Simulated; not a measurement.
Reactions of AlFH$_{5}$NSi, SMILES `F[SiH2][NH][AlH2]`.

Computed with an electronic-structure code on PBE0-D4/def2-TZVP structures; ΔE is electronic, products minus reactants. CCSD(T)/CBS adds triple-zeta CCSD(T) − MP2 to the extrapolated MP2 energy (def2 sets, frozen cores). This one scheme is used for every species. DFT in def2-TZVPP. For Ge outer-core shells are correlated without core-valence functions, which leaves a few kJ/mol of doubt a bond. Scalar relativity is left out up to krypton. Each species was taken in one conformer, which may not be the lowest. Close contacts that the SMILES don't draw, and that count in the energies: H···Al 2.01 Å in `[AlH2][S][AlH][SiH3]`.

```tsv
reaction	PBE-D4 (kJ/mol)	CCSD(T)/CBS(def2) (kJ/mol)
`F[SiH2][NH][AlH2]` + `OBS` → `F[SiH2]OBS` + `[NH2][AlH2]`	-25	-30
`F[SiH2][NH][AlH2]` + `C[SiH](C)CO` → `C[SiH](C)[SiH2]F` + `OC[NH][AlH2]`	89	114
`F[SiH2][NH][AlH2]` + `[BH2][GeH2][OH]` → `[BH2][GeH2][O][SiH2]F` + `[NH2][AlH2]`	-43	-50
`F[SiH2][NH][AlH2]` + GeH₄ → `[AlH2][NH][SiH2][GeH3]` + H–F	122	139
`F[SiH2][NH][AlH2]` + `[SiH3][AlH][S][SiH3]` → `[AlH2][S][AlH][SiH3]` + `F[SiH2]N[SiH3]`	-17	-14
```

Largest T1 diagnostic: 0.013, for `OBS`.

Wall-clock times of runs on species here: PBE0-D4/def2-TZVP vibrational analysis (12 runs), 1.2 s to 6.3 min each. They ran on 2 to 4 threads of various AMD EPYC and Arm Neoverse processors (where recorded), plus one NVIDIA H100 GPU for one of the runs. Some shared hosts and GPUs; development build.
